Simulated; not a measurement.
Geometry optimisation of `[OH][GeH2][CH2][GeH2][OH]`.

```yaml
crystal:
  periodic: [false, false, false]
  atoms:
    - {symbol: O, position_ang: [-1.399280, -1.669980, 0.147680]}
    - {symbol: Ge, position_ang: [-0.849390, -0.688090, -1.189680]}
    - {symbol: C, position_ang: [-0.133770, 1.020490, -0.509930]}
    - {symbol: Ge, position_ang: [1.379060, 0.742740, 0.735900]}
    - {symbol: O, position_ang: [0.879970, -0.236550, 2.078180]}
    - {symbol: H, position_ang: [-2.106620, -1.320480, 0.686010]}
    - {symbol: H, position_ang: [0.168920, -1.602360, -1.800000]}
    - {symbol: H, position_ang: [-2.015560, -0.480930, -2.139380]}
    - {symbol: H, position_ang: [-0.926100, 1.567460, 0.003870]}
    - {symbol: H, position_ang: [0.190660, 1.634880, -1.345360]}
    - {symbol: H, position_ang: [1.814160, 2.007630, 1.422160]}
    - {symbol: H, position_ang: [2.556620, 0.082550, 0.055480]}
    - {symbol: H, position_ang: [0.441340, -1.057350, 1.855060]}
basis:
  gaussian: {orbitals: def2-TZVP}
hamiltonian: {xc: pbe0, dispersion: d4}
relax: {f_tol: 0.005, max_steps: 150}
```

```sh
$ dft run in.yaml --threads 2 --pin off --events-out ev --progress --plain --max-ram 32768MiB --backend cuda --devices 0, --max-vram 18GiB
```

Output, abridged:

```
Functional definition: PBE0
mean field -118281.39277260 eV, -4346.7610103856 hartree, gradient 3.3e-5 eV, S^2 0.000000; 0 other end points of the search recorded, 0 dependent functions left out
relax step   1: F+E_penalty+E_count = -118281.64878238 eV  Δ(F+E_penalty+E_count) = +0.000e0 eV  max|allowed force component| = 1.113e0 eV/Å  Δτ_max = 0.0000 Å  (29 SCF iters, accepted)
mean field -118281.52199613 eV, -4346.7657592627 hartree, gradient 9.0e-6 eV, S^2 0.000000; 0 other end points of the search recorded, 0 dependent functions left out
relax step   2: F+E_penalty+E_count = -118281.78356251 eV  Δ(F+E_penalty+E_count) = -1.348e-1 eV  max|allowed force component| = 5.418e-1 eV/Å  Δτ_max = 0.1992 Å  (31 SCF iters, accepted)
mean field -118281.55056709 eV, -4346.7668092261 hartree, gradient 1.8e-5 eV, S^2 0.000000; 0 other end points of the search recorded, 0 dependent functions left out
relax step   3: F+E_penalty+E_count = -118281.81101573 eV  Δ(F+E_penalty+E_count) = -2.745e-2 eV  max|allowed force component| = 2.902e-1 eV/Å  Δτ_max = 0.0952 Å  (30 SCF iters, accepted)
mean field -118281.56247539 eV, -4346.7672468478 hartree, gradient 1.5e-5 eV, S^2 0.000000; 0 other end points of the search recorded, 0 dependent functions left out
relax step   4: F+E_penalty+E_count = -118281.82327915 eV  Δ(F+E_penalty+E_count) = -1.226e-2 eV  max|allowed force component| = 2.259e-1 eV/Å  Δτ_max = 0.0502 Å  (30 SCF iters, accepted)
mean field -118281.56959163 eV, -4346.7675083648 hartree, gradient 1.7e-5 eV, S^2 0.000000; 0 other end points of the search recorded, 0 dependent functions left out
relax step   5: F+E_penalty+E_count = -118281.83072348 eV  Δ(F+E_penalty+E_count) = -7.444e-3 eV  max|allowed force component| = 2.509e-1 eV/Å  Δτ_max = 0.0596 Å  (31 SCF iters, accepted)
mean field -118281.57393995 eV, -4346.7676681628 hartree, gradient 1.5e-5 eV, S^2 0.000000; 0 other end points of the search recorded, 0 dependent functions left out
relax step   6: F+E_penalty+E_count = -118281.83502093 eV  Δ(F+E_penalty+E_count) = -4.297e-3 eV  max|allowed force component| = 1.614e-1 eV/Å  Δτ_max = 0.0474 Å  (32 SCF iters, accepted)
mean field -118281.57859689 eV, -4346.7678393022 hartree, gradient 1.8e-5 eV, S^2 0.000000; 0 other end points of the search recorded, 0 dependent functions left out
relax step   7: F+E_penalty+E_count = -118281.83929188 eV  Δ(F+E_penalty+E_count) = -4.271e-3 eV  max|allowed force component| = 1.799e-1 eV/Å  Δτ_max = 0.0900 Å  (31 SCF iters, accepted)
mean field -118281.58110741 eV, -4346.7679315620 hartree, gradient 2.1e-5 eV, S^2 0.000000; 0 other end points of the search recorded, 0 dependent functions left out
relax step   8: F+E_penalty+E_count = -118281.84117155 eV  Δ(F+E_penalty+E_count) = -1.880e-3 eV  max|allowed force component| = 4.796e-1 eV/Å  Δτ_max = 0.1271 Å  (31 SCF iters, accepted)
mean field -118281.58395853 eV, -4346.7680363387 hartree, gradient 1.5e-5 eV, S^2 0.000000; 0 other end points of the search recorded, 0 dependent functions left out
relax step   9: F+E_penalty+E_count = -118281.84410772 eV  Δ(F+E_penalty+E_count) = -2.936e-3 eV  max|allowed force component| = 2.392e-1 eV/Å  Δτ_max = 0.0284 Å  (32 SCF iters, accepted)
mean field -118281.58649829 eV, -4346.7681296734 hartree, gradient 2.3e-5 eV, S^2 0.000000; 0 other end points of the search recorded, 0 dependent functions left out
relax step  10: F+E_penalty+E_count = -118281.84588708 eV  Δ(F+E_penalty+E_count) = -1.779e-3 eV  max|allowed force component| = 2.140e-1 eV/Å  Δτ_max = 0.1452 Å  (31 SCF iters, accepted)
mean field -118281.58355424 eV, -4346.7680214816 hartree, gradient 1.6e-5 eV, S^2 0.000000; 0 other end points of the search recorded, 0 dependent functions left out
relax step  11: F+E_penalty+E_count = -118281.84303332 eV  Δ(F+E_penalty+E_count) = +2.854e-3 eV  max|allowed force component| = 1.285e-1 eV/Å  Δτ_max = 0.0615 Å  (32 SCF iters, rejected (line search))
mean field -118281.58843380 eV, -4346.7682008021 hartree, gradient 1.6e-5 eV, S^2 0.000000; 0 other end points of the search recorded, 0 dependent functions left out
relax step  12: F+E_penalty+E_count = -118281.84832754 eV  Δ(F+E_penalty+E_count) = -2.440e-3 eV  max|allowed force component| = 1.080e-1 eV/Å  Δτ_max = 0.0296 Å  (31 SCF iters, accepted)
mean field -118281.58951658 eV, -4346.7682405935 hartree, gradient 1.9e-5 eV, S^2 0.000000; 0 other end points of the search recorded, 0 dependent functions left out
relax step  13: F+E_penalty+E_count = -118281.84972420 eV  Δ(F+E_penalty+E_count) = -1.397e-3 eV  max|allowed force component| = 4.009e-1 eV/Å  Δτ_max = 0.0976 Å  (31 SCF iters, accepted)
mean field -118281.59180262 eV, -4346.7683246040 hartree, gradient 1.6e-5 eV, S^2 0.000000; 0 other end points of the search recorded, 0 dependent functions left out
relax step  14: F+E_penalty+E_count = -118281.85209940 eV  Δ(F+E_penalty+E_count) = -2.375e-3 eV  max|allowed force component| = 1.934e-1 eV/Å  Δτ_max = 0.0324 Å  (32 SCF iters, accepted)
mean field -118281.59496730 eV, -4346.7684409037 hartree, gradient 2.0e-5 eV, S^2 0.000000; 0 other end points of the search recorded, 0 dependent functions left out
relax step  15: F+E_penalty+E_count = -118281.85468095 eV  Δ(F+E_penalty+E_count) = -2.582e-3 eV  max|allowed force component| = 2.204e-1 eV/Å  Δτ_max = 0.0975 Å  (30 SCF iters, accepted)
mean field -118281.59435729 eV, -4346.7684184863 hartree, gradient 1.6e-5 eV, S^2 0.000000; 0 other end points of the search recorded, 0 dependent functions left out
relax step  16: F+E_penalty+E_count = -118281.85416309 eV  Δ(F+E_penalty+E_count) = +5.179e-4 eV  max|allowed force component| = 3.995e-1 eV/Å  Δτ_max = 0.0209 Å  (32 SCF iters, rejected (line search))
mean field -118281.59667163 eV, -4346.7685035366 hartree, gradient 1.5e-5 eV, S^2 0.000000; 0 other end points of the search recorded, 0 dependent functions left out
relax step  17: F+E_penalty+E_count = -118281.85653505 eV  Δ(F+E_penalty+E_count) = -1.854e-3 eV  max|allowed force component| = 4.477e-2 eV/Å  Δτ_max = 0.0103 Å  (32 SCF iters, accepted)
mean field -118281.60069927 eV, -4346.7686515497 hartree, gradient 1.8e-5 eV, S^2 0.000000; 0 other end points of the search recorded, 0 dependent functions left out
relax step  18: F+E_penalty+E_count = -118281.86086550 eV  Δ(F+E_penalty+E_count) = -4.330e-3 eV  max|allowed force component| = 8.480e-2 eV/Å  Δτ_max = 0.1000 Å  (30 SCF iters, accepted)
mean field -118281.59382341 eV, -4346.7683988663 hartree, gradient 2.4e-5 eV, S^2 0.000000; 0 other end points of the search recorded, 0 dependent functions left out
relax step  19: F+E_penalty+E_count = -118281.85392230 eV  Δ(F+E_penalty+E_count) = +6.943e-3 eV  max|allowed force component| = 8.641e-1 eV/Å  Δτ_max = 0.1449 Å  (31 SCF iters, rejected (line search))
mean field -118281.60405300 eV, -4346.7687747970 hartree, gradient 1.7e-5 eV, S^2 0.000000; 0 other end points of the search recorded, 0 dependent functions left out
relax step  20: F+E_penalty+E_count = -118281.86429278 eV  Δ(F+E_penalty+E_count) = -3.427e-3 eV  max|allowed force component| = 8.199e-2 eV/Å  Δτ_max = 0.0724 Å  (30 SCF iters, accepted)
mean field -118281.60650696 eV, -4346.7688649782 hartree, gradient 1.7e-5 eV, S^2 0.000000; 0 other end points of the search recorded, 0 dependent functions left out
relax step  21: F+E_penalty+E_count = -118281.86677111 eV  Δ(F+E_penalty+E_count) = -2.478e-3 eV  max|allowed force component| = 2.631e-1 eV/Å  Δτ_max = 0.0722 Å  (30 SCF iters, accepted)
mean field -118281.61236731 eV, -4346.7690803423 hartree, gradient 1.9e-5 eV, S^2 0.000000; 0 other end points of the search recorded, 0 dependent functions left out
relax step  22: F+E_penalty+E_count = -118281.87262837 eV  Δ(F+E_penalty+E_count) = -5.857e-3 eV  max|allowed force component| = 7.720e-2 eV/Å  Δτ_max = 0.1125 Å  (31 SCF iters, accepted)
mean field -118281.60564937 eV, -4346.7688334623 hartree, gradient 2.0e-5 eV, S^2 0.000000; 0 other end points of the search recorded, 0 dependent functions left out
relax step  23: F+E_penalty+E_count = -118281.86626505 eV  Δ(F+E_penalty+E_count) = +6.363e-3 eV  max|allowed force component| = 1.841e-1 eV/Å  Δτ_max = 0.1688 Å  (31 SCF iters, rejected (line search))
mean field -118281.61513091 eV, -4346.7691819027 hartree, gradient 1.6e-5 eV, S^2 0.000000; 0 other end points of the search recorded, 0 dependent functions left out
relax step  24: F+E_penalty+E_count = -118281.87552640 eV  Δ(F+E_penalty+E_count) = -2.898e-3 eV  max|allowed force component| = 4.778e-2 eV/Å  Δτ_max = 0.0844 Å  (31 SCF iters, accepted)
mean field -118281.61641714 eV, -4346.7692291707 hartree, gradient 1.5e-5 eV, S^2 0.000000; 0 other end points of the search recorded, 0 dependent functions left out
relax step  25: F+E_penalty+E_count = -118281.87661393 eV  Δ(F+E_penalty+E_count) = -1.088e-3 eV  max|allowed force component| = 5.092e-2 eV/Å  Δτ_max = 0.0566 Å  (32 SCF iters, accepted)
mean field -118281.61608610 eV, -4346.7692170052 hartree, gradient 1.6e-5 eV, S^2 0.000000; 0 other end points of the search recorded, 0 dependent functions left out
relax step  26: F+E_penalty+E_count = -118281.87668625 eV  Δ(F+E_penalty+E_count) = -7.232e-5 eV  max|allowed force component| = 3.157e-1 eV/Å  Δτ_max = 0.0884 Å  (30 SCF iters, accepted)
mean field -118281.61777115 eV, -4346.7692789295 hartree, gradient 1.5e-5 eV, S^2 0.000000; 0 other end points of the search recorded, 0 dependent functions left out
relax step  27: F+E_penalty+E_count = -118281.87854703 eV  Δ(F+E_penalty+E_count) = -1.861e-3 eV  max|allowed force component| = 1.257e-2 eV/Å  Δτ_max = 0.0321 Å  (32 SCF iters, accepted)
mean field -118281.61779445 eV, -4346.7692797858 hartree, gradient 1.5e-5 eV, S^2 0.000000; 0 other end points of the search recorded, 0 dependent functions left out
relax step  28: F+E_penalty+E_count = -118281.87865035 eV  Δ(F+E_penalty+E_count) = -1.033e-4 eV  max|allowed force component| = 1.122e-2 eV/Å  Δτ_max = 0.0172 Å  (32 SCF iters, accepted)
mean field -118281.61783995 eV, -4346.7692814581 hartree, gradient 1.5e-5 eV, S^2 0.000000; 0 other end points of the search recorded, 0 dependent functions left out
relax step  29: F+E_penalty+E_count = -118281.87871712 eV  Δ(F+E_penalty+E_count) = -6.678e-5 eV  max|allowed force component| = 2.095e-2 eV/Å  Δτ_max = 0.0163 Å  (32 SCF iters, accepted)
mean field -118281.61784933 eV, -4346.7692818027 hartree, gradient 1.5e-5 eV, S^2 0.000000; 0 other end points of the search recorded, 0 dependent functions left out
relax step  30: F+E_penalty+E_count = -118281.87874957 eV  Δ(F+E_penalty+E_count) = -3.245e-5 eV  max|allowed force component| = 5.524e-3 eV/Å  Δτ_max = 0.0121 Å  (32 SCF iters, accepted)
mean field -118281.61786502 eV, -4346.7692823794 hartree, gradient 1.4e-5 eV, S^2 0.000000; 0 other end points of the search recorded, 0 dependent functions left out
relax step  31: F+E_penalty+E_count = -118281.87876864 eV  Δ(F+E_penalty+E_count) = -1.907e-5 eV  max|allowed force component| = 4.171e-3 eV/Å  Δτ_max = 0.0087 Å  (33 SCF iters, accepted)
mean field -118281.61787843 eV, -4346.7692828722 hartree, gradient 1.4e-5 eV, S^2 0.000000; 0 other end points of the search recorded, 0 dependent functions left out
relax step  32: F+E_penalty+E_count = -118281.87878300 eV  Δ(F+E_penalty+E_count) = -1.436e-5 eV  max|allowed force component| = 5.829e-3 eV/Å  Δτ_max = 0.0085 Å  (33 SCF iters, accepted)
mean field -118281.61789773 eV, -4346.7692835814 hartree, gradient 1.4e-5 eV, S^2 0.000000; 0 other end points of the search recorded, 0 dependent functions left out
relax step  33: F+E_penalty+E_count = -118281.87878848 eV  Δ(F+E_penalty+E_count) = -5.476e-6 eV  max|allowed force component| = 4.144e-3 eV/Å  Δτ_max = 0.0045 Å  (32 SCF iters, accepted)
mean field -118281.61789773 eV, -4346.7692835814 hartree, gradient 6.2e-5 eV, S^2 0.000000; 1 other end points of the search recorded, 0 dependent functions left out
Total energy: -118281.87882304 eV, -4346.7788724097 hartree
Atom 0 at    -1.061000    -1.506630     0.387051 Å, force     0.000972     0.004143    -0.003431 eV/Å
Atom 1 at    -0.935418    -0.550528    -1.134133 Å, force     0.001222    -0.001706     0.003322 eV/Å
Atom 2 at    -0.018355     1.060095    -0.573501 Å, force    -0.002133     0.002434     0.001593 eV/Å
Atom 3 at     1.335908     0.705571     0.802260 Å, force    -0.000457    -0.002952     0.002882 eV/Å
Atom 4 at     0.531787     0.025075     2.229314 Å, force     0.000750     0.000821    -0.003130 eV/Å
Atom 5 at    -1.414113    -2.389991     0.268483 Å, force    -0.001167    -0.002482     0.000460 eV/Å
Atom 6 at    -0.115693    -1.372784    -2.149713 Å, force    -0.000745     0.000002    -0.000398 eV/Å
Atom 7 at    -2.360990    -0.314612    -1.673315 Å, force     0.000754    -0.000076     0.000268 eV/Å
Atom 8 at    -0.742508     1.770544    -0.169439 Å, force     0.000320    -0.000818    -0.000280 eV/Å
Atom 9 at     0.456761     1.520005    -1.444180 Å, force     0.000659    -0.000251    -0.000868 eV/Å
Atom 10 at     2.006188     2.001951     1.282781 Å, force    -0.000890     0.000369    -0.000621 eV/Å
Atom 11 at     2.388028    -0.275913     0.238048 Å, force     0.000599    -0.000048    -0.000097 eV/Å
Atom 12 at    -0.070586    -0.672774     1.936333 Å, force     0.000116     0.000563     0.000300 eV/Å
Dipole moment:    -0.226319    -0.122981    -0.644035 e Å
```

Run time 100 s (2 threads of an AMD EPYC 7R13 on a shared host and a share of an NVIDIA H100 80 GB); peak host memory 0.94 GiB.
